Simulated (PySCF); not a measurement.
BNH (linear B–N–H, hydrogen on nitrogen), doublet, at the geometry optimised at the base level. Base run: PySCF with HF/cc-pVDZ, frequencies.

Input for PySCF:
```python
from pyscf import gto, scf
from pyscf.hessian import thermo

mol = gto.Mole()
mol.atom = '''
    B     0.000000    0.000000    0.832823
    N    -0.000000   -0.000000   -0.397210
    H    -0.000000   -0.000000   -1.383644
'''
mol.basis = 'cc-pvdz'
mol.charge = 0
mol.spin = 1
mol.verbose = 3
mol.build()

mf = scf.UHF(mol)
mf.kernel()
hess = mf.Hessian().kernel()
freq = thermo.harmonic_analysis(mf.mol, hess)
print('frequencies / cm-1', freq['freq_wavenumber'].round(1))
th = thermo.thermo(mf, freq['freq_au'], 298.15, 101325)
thermo.dump_thermo(mf.mol, th)
```

Variants of this job, named by their change:

| change | lowest frequency (cm⁻¹, imaginary negative) | highest frequency (cm⁻¹) | ZPE (kcal/mol) | G - E (kcal/mol) | S (cal/mol/K) | symmetry number |
|---|---|---|---|---|---|---|
| base | 538 | 4070 | 10.19 | -2.40 | 50.0 | 1 |
| basis, same geometry = STO-3G | 119 | 4521 | 9.71 | -3.78 | 55.1 | 1 |
| rotations projected out = off | 2 | 4070 | 10.19 | -7.92 | 72.5 | 1 |
| pressure (Pa) = 1000 | 538 | 4070 | 10.19 | -5.14 | 59.2 | 1 |
| temperature (K) = 1000 | 538 | 4070 | 10.19 | -42.74 | 62.9 | 1 |
| temperature (K) = 600 | 538 | 4070 | 10.19 | -18.67 | 57.1 | 1 |
| geometry = the start, not optimised at this level | 593 | 3990 | 10.13 | -2.45 | 49.8 | 1 |
| basis, same geometry = def2-TZVP | 618 | 3984 | 10.25 | -2.32 | 49.7 | 1 |
| geometry = optimised, then displaced by 0.05 Å | 653 | 3852 | 8.90 | -3.34 | 49.3 | 1 |

Harmonic values, unscaled, for an ideal gas; the base geometry was optimised at the base level, and rows that don't name a geometry use it. The displaced geometry is bent, so it is treated as a nonlinear molecule with three vibrations instead of four; the lost bending mode accounts for most of its drop in ZPE. With rotations not projected out, they enter as near-zero vibrations and are counted twice, so that row's S and G - E are artefacts.

Open shells are given as the SCF converged; they aren't shown to be the lowest states, and a large step between rows can be another state.
